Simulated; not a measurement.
C$_{2}$H$_{4}$AlClO, SMILES `O[CH]1[CH2][Al]1[Cl]`, relaxed with RKS PBE-D4/def2-SVP in the Gaussian-basis code of the program from a rough embedded geometry. The force threshold is 0.03 eV/Å; the program also tests the step.

Charge 0, multiplicity 1.

Start:

```xyz
9

O    -0.331   -0.561   -1.482
C     0.463   -0.455   -0.348
C    -0.387   -0.552    0.890
Al    0.209    1.266    0.618
Cl   -0.115    3.458    0.533
H     0.300   -0.175   -2.252
H     1.352   -1.087   -0.326
H     0.010   -1.141    1.709
H    -1.501   -0.754    0.658
```

| step | energy (eV) | largest force (eV/Å) | largest move (Å) |
| --- | --- | --- | --- |
| 1 | -23282.1798 | 2.994 | 0.000 |
| 2 | -23282.5851 | 1.345 | 0.123 |
| 3 | -23282.6673 | 0.378 | 0.059 |
| 4 (rejected) | -23282.6439 | 0.511 | 0.092 |
| 5 | -23282.6796 | 0.044 | 0.045 |
| 6 | -23282.6832 | 0.078 | 0.054 |
| 7 | -23282.6850 | 0.077 | 0.049 |
| 8 (rejected) | -23282.6751 | 0.418 | 0.051 |
| 9 | -23282.6859 | 0.013 | 0.026 |
| 10 | -23282.6863 | 0.051 | 0.028 |
| 11 | -23282.6874 | 0.131 | 0.064 |
| 12 (rejected) | -23282.6851 | 0.369 | 0.195 |
| 13 | -23282.6917 | 0.163 | 0.045 |
| 14 | -23282.6973 | 0.254 | 0.096 |
| 15 | -23282.6973 | 0.538 | 0.127 |
| 16 | -23282.7110 | 0.409 | 0.054 |
| 17 | -23282.7258 | 0.191 | 0.045 |
| 18 | -23282.7341 | 0.217 | 0.124 |
| 19 | -23282.7377 | 0.136 | 0.032 |
| 20 | -23282.7389 | 0.075 | 0.013 |
| 21 | -23282.7393 | 0.060 | 0.024 |
| 22 | -23282.7397 | 0.028 | 0.024 |

End:

```xyz
9

O    -0.267   -0.926   -1.553
C     0.375   -0.295   -0.484
C    -0.368   -0.424    0.895
Al    0.108    1.396    0.490
Cl   -0.021    3.416    1.104
H     0.305   -0.840   -2.339
H     1.440   -0.612   -0.368
H    -0.106   -1.277    1.551
H    -1.467   -0.437    0.704
```

Run time 26 s (4 threads of an Arm Neoverse V1 on a shared host); peak host memory 0.15 GiB.
